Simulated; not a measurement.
Consider the substitution at a C–B bond: `CB/C=C/Cl` + CH₃OH → `CO/C=C/Cl` + `BC`.

Gas-phase electronic energies from the program, PBE0-D4/def2-TZVP geometries. CCSD(T)/CBS adds triple-zeta CCSD(T) − MP2 to the extrapolated MP2 energy (def2 sets, frozen cores). This one scheme is used for every species. Double bonds are as drawn, so ΔE can hold a change between cis and trans. Functionals use def2-TZVPP. B3LYP here is the variant with VWN-RPA as its local correlation; programs differ in this. Each species was taken in one conformer, which may not be the lowest.

(1) Is it downhill or uphill in electronic energy at CCSD(T)/CBS, and by how much? (Estimate.)

(2) What do these levels give: r2SCAN-D4, B3LYP-D4, ωB97M-V, PBE0, HF/def2-QZVPP, MP2/def2-QZVPP? (Estimate.)

Largest T1 diagnostic among the species: 0.012.

## Answers

(1) The program gave: Uphill: ΔE = +99.7 kJ/mol.

(2) The program gave: r2SCAN-D4 95.8, B3LYP-D4 93.2, ωB97M-V 92.9, PBE0 94.8, HF/def2-QZVPP 84.8, MP2/def2-QZVPP 104.2 kJ/mol.

In def2-TZVPP, CCSD(T) changes the Hartree–Fock value by +11.9 kJ/mol (the triples alone add +1.2 kJ/mol) and MP2 changes it by +17.7 kJ/mol.

Wall-clock times of runs on species here: CCSD(T)/def2-QZVPP single point (2 runs), 6.5 to 87 s each. They ran on 2 threads (processor not recorded), plus one NVIDIA H100 GPU for one of the runs. Some shared GPUs; development build.
